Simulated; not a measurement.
Th+, 89 electrons, occupied as [Rn] 7s2 7d1 (not the ground configuration). Calculated with a radial shooting solver on a logarithmic mesh with Libxc functionals: Dirac Kohn-Sham, PBE, spin-unpolarised, spherical densities, point nucleus; open shells fill j = l - 1/2 first.

Unscreened Slater integrals over Kohn-Sham orbitals (cm^-1). Large and small components are both included. Empty in this configuration: 6d3/2.

integral          value
F0(7d3/2,7d3/2)   27927
F2(7d3/2,7d3/2)   15325
F0(7d3/2,7s1/2)   33899
G2(7d3/2,7s1/2)  3552.6
F0(7d3/2,6p3/2)   36321
F2(7d3/2,6p3/2)  6665.6
G1(7d3/2,6p3/2)  3787.8
G3(7d3/2,6p3/2)  2655.8
F0(7d3/2,6p1/2)   36633
G1(7d3/2,6p1/2)  3616.9
F0(7d3/2,6d3/2)   35199
F2(7d3/2,6d3/2)  8688.0
G0(7d3/2,6d3/2)  1885.0
G2(7d3/2,6d3/2)  2528.1
F0(7s1/2,7s1/2)   55743
F0(7s1/2,6p3/2)   66842
G1(7s1/2,6p3/2)  8188.5
F0(7s1/2,6p1/2)   67977
G1(7s1/2,6p1/2)  5405.7
F0(7s1/2,6d3/2)   62277
G2(7s1/2,6d3/2)   21218
F0(6p3/2,6p3/2)  103710
F2(6p3/2,6p3/2)   56932
F0(6p3/2,6p1/2)  109240
G2(6p3/2,6p1/2)   57069
F0(6p3/2,6d3/2)   85432
F2(6p3/2,6d3/2)   42432
G1(6p3/2,6d3/2)   48409
G3(6p3/2,6d3/2)   30459
F0(6p1/2,6p1/2)  116230
F0(6p1/2,6d3/2)   87996
G1(6p1/2,6d3/2)   39337
F0(6d3/2,6d3/2)   75090
F2(6d3/2,6d3/2)   40241

The run behind this took 0.26 s (wall time) on one thread (processor not recorded).
